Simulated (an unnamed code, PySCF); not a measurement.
C₂H₇Sb (SMILES [CH3][SbH][CH3]), singlet, geometry from GFN2-xTB (all electrons, no relativity), with bond 4-3 at 1.4 times its length. Base run: CASSCF(6,4)/STO-3G run with PySCF.

Here is a job for PySCF.
```python
from pyscf import gto, scf, mcscf
import numpy

mol = gto.Mole()
mol.atom = '''
    Sb   -0.15700616   -0.22770019    0.29229041
    H    -0.84819934   -1.24264275   -0.89840329
    C    -0.84289867    1.55354478   -0.72647581
    H    -0.49585190    1.47359658   -2.20179637
    H    -0.36484457    2.42514410   -0.29313831
    H    -1.91613851    1.65322108   -0.61476696
    C     1.75651243   -0.22726542   -0.71746859
    H     1.61870682   -0.02013772   -1.77260547
    H     2.23653019   -1.19169821   -0.60037756
    H     2.39458494    0.53470814   -0.28357662
'''
mol.basis = 'sto-3g'
mol.verbose = 4
mol.build()

mf = scf.RHF(mol)
mf.kernel()
mc = mcscf.CASSCF(mf, 4, 6)
mc.fix_spin_(ss=0.0)
mc.kernel()
occ = numpy.linalg.eigvalsh(mc.fcisolver.make_rdm1(mc.ci, mc.ncas, mc.nelecas))[::-1]
ss = mc.fcisolver.spin_square(mc.ci, mc.ncas, mc.nelecas)[0]
print('natural occupations', occ.round(4), ' <S^2>', round(ss, 4))
```

Programs used: unnamed code, PySCF; a row that names a program was run with it.

The base run was repeated with changes; each row names its change, and settings that it needs were set with it.

```tsv
change	ΔE vs base (kcal/mol)	natural occupations	<S^2> of the state
base	0.000	2.00 2.00 1.97 0.03	0.00
active space = 4 electrons, 3 orbitals	0.109	2.00 1.97 0.03	0.00
state_average = 2 states	2.82	-	-
correction = SC-NEVPT2	-88.7	2.00 2.00 1.97 0.03	0.00
start = MP2 natural orbitals	-14.70	2.00 2.00 1.92 0.08	0.00
active space = 6 electrons, 5 orbitals	…	…	0.00
solver = newton	0.000	2.00 2.00 1.97 0.03	0.00
code = unnamed; correction = SC-NEVPT2, all electrons	…	-	-
code = unnamed	-14.69	-	-
fix_spin_ = off	0.000	2.00 2.00 1.97 0.03	0.00
orbitals = fixed (CASCI)	…	…	0.00
```

Problem. Complete the blanks.

Solution. 
- active space = 6 electrons, 5 orbitals, ΔE vs base (kcal/mol): -10.71
- active space = 6 electrons, 5 orbitals, natural occupations: 2.00 1.97 1.97 0.04 0.03
- code = unnamed; correction = SC-NEVPT2, all electrons, ΔE vs base (kcal/mol): -95.6
- orbitals = fixed (CASCI), ΔE vs base (kcal/mol): 6.23
- orbitals = fixed (CASCI), natural occupations: 2.00 2.00 1.99 0.01

Active orbitals are taken around the Fermi level unless the row says otherwise; CASSCF can end in different local minima, and two programs can end on different orbitals. State-averaged rows give the lowest state.
